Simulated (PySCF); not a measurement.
C₇H₈N₂.
Atom-mapped SMILES: `[CH3:1]/[N:2]=[CH:3]/[c:4]1[cH:5][cH:6][cH:7][cH:8][n:9]1` (hydrogens: H10, H11, H12 on C1; H13 on C3; H14 on C5; H15 on C6; H16 on C7; H17 on C8)

Cartesian coordinates in Å at the PBE0-D3(BJ)/def2-SVP level; atoms count from 1:
```
atom  x, y, z in Å
C1     3.511   -0.156   -0.018
N2     2.155    0.271    0.148
C3     1.231   -0.594    0.093
C4    -0.192   -0.241    0.256
C5    -0.586    1.083    0.490
C6    -1.940    1.352    0.638
C7    -2.848    0.296    0.547
C8    -2.352   -0.986    0.311
N9    -1.058   -1.254    0.169
H10    4.097    0.125    0.873
H11    3.967    0.385   -0.864
H12    3.626   -1.245   -0.189
H13    1.413   -1.674   -0.081
H14    0.182    1.856    0.549
H15   -2.288    2.371    0.822
H16   -3.922    0.460    0.657
H17   -3.037   -1.838    0.235
```

Level: PBE0/def2-SVPD in PySCF, non-relativistic, on one gas-phase PBE0-D3(BJ)/def2-SVP geometry that isn't relaxed in the solvent. The solvent is an IEF-PCM continuum (cavity from Bondi-type radii × 1.2), and excitations are vertical TDDFT with non-equilibrium linear response and a frozen core. Only the electrostatic response of the medium enters.

```
run  E − E(gas) (kcal/mol)  HOMO (eV)  HOMO–LUMO gap (eV)  dipole (D)  lowest singlet (eV)  static polarisability (au)
gas                   0.00      -7.30                5.70        1.03                 4.21                       102.0
  P                  -2.08      -7.30                5.69        1.20                 4.23                       115.8
  Q                  -5.63      -7.36                5.67        1.55                 4.28                       142.2
```

**Question.** The runs were made in cyclohexane and water. Which run belongs to which solvent?

**Answer.** P = cyclohexane, Q = water. The dielectric constants are 2.017 (cyclohexane), 78.36 (water), and the energy falls further as ε rises. The optical constants n² used for the excitations are 2.04, 1.78 in the same order. In this model the ground state sees the solvent through ε alone.

**Question.** How constant is the ratio of the lowering to (ε − 1)/(2ε + 1)?

**Answer.** 
| solvent | (ε − 1)/(2ε + 1) | E − E(gas) (kcal/mol) | ratio (kcal/mol) | polarisation term (kcal/mol) |
| --- | --- | --- | --- | --- |
| cyclohexane | 0.202 | -2.08 | -10.3 | -2.23 |
| water | 0.490 | -5.63 | -11.5 | -6.78 |

The ratio changes by +11.4 % in size from cyclohexane to water. The polarisation term is half the interaction of the solute with the induced surface charges.

Timing: 3 timed runs behind this (TDDFT PBE0/def2-SVPD; inputs of 17 atoms) took 22 s to 6.3 min of wall time each, on one thread of AMD EPYC 9B45 (where recorded). Some hosts were shared with other jobs, which can slow a run.
